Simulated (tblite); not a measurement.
Method: GFN2-xTB as coded in tblite; computed harmonic values from a numerical Hessian at the method's own geometry, unscaled. Errors from tens to a few hundred cm⁻¹ against measured bands are possible. Modes of hydrogen on silicon can be 10 to 20 % off. One conformer each. Thermal functions are those of the rigid rotor and harmonic oscillator, without mixing of conformers.

Task: Order these by their heat capacity Cp at 298.15 K, highest first (cal/(mol K)).
A. `C[C@H]1CCN1C`
B. `FC[C@@H]1COC=C[C@@H]1F`
C. `O1[C@@H](C[C@@]1(F)C(C)=O)SC`
D. `COCC1=C(F)[Si@H](OC)C1`
E. `C=C(C)[P@](C)(=O)P(C)C`

Result: E (50.6), D (45.8), C (42.1), B (32.6), A (26.9).

```json
{"SMILES": "C=C(C)[P@](C)(=O)P(C)C", "atoms": "23", "mass (u)": "164.05", "symmetry number": "1", "modes under 300 cm⁻¹": "13", "ZPE (kcal/mol)": "116.2", "S translation (cal/(mol K))": "41.2", "S rotation": "29.9", "S vibration": "45.1", "S": "116.2", "Cp": "50.6"}
{"SMILES": "COCC1=C(F)[Si@H](OC)C1", "atoms": "21", "mass (u)": "162.05", "symmetry number": "1", "modes under 300 cm⁻¹": "11", "ZPE (kcal/mol)": "99.7", "S translation (cal/(mol K))": "41.2", "S rotation": "30.7", "S vibration": "43.3", "S": "115.2", "Cp": "45.8"}
{"SMILES": "CS[C@@H]1C[C@@](F)(C(C)=O)O1", "atoms": "19", "mass (u)": "164.03", "symmetry number": "1", "modes under 300 cm⁻¹": "9", "ZPE (kcal/mol)": "88.1", "S translation (cal/(mol K))": "41.2", "S rotation": "30.2", "S vibration": "37.9", "S": "109.3", "Cp": "42.1"}
{"SMILES": "FC[C@@H]1COC=C[C@@H]1F", "atoms": "17", "mass (u)": "134.05", "symmetry number": "1", "modes under 300 cm⁻¹": "6", "ZPE (kcal/mol)": "82.2", "S translation (cal/(mol K))": "40.6", "S rotation": "29.0", "S vibration": "20.4", "S": "90.1", "Cp": "32.6"}
{"SMILES": "C[C@H]1CCN1C", "atoms": "17", "mass (u)": "85.09", "symmetry number": "1", "modes under 300 cm⁻¹": "5", "ZPE (kcal/mol)": "95.5", "S translation (cal/(mol K))": "39.3", "S rotation": "26.5", "S vibration": "14.4", "S": "80.2", "Cp": "26.9"}
```

Entropies and Cp are for 298.15 K and 1 bar.

Time and hardware: 4 of the runs behind this (GFN2-xTB harmonic vibrations; inputs of 17 to 23 atoms) needed 0.86 to 2.5 s of wall time each, on one thread of various Arm Neoverse and Intel Xeon processors. The hosts were shared, so the times are rough.
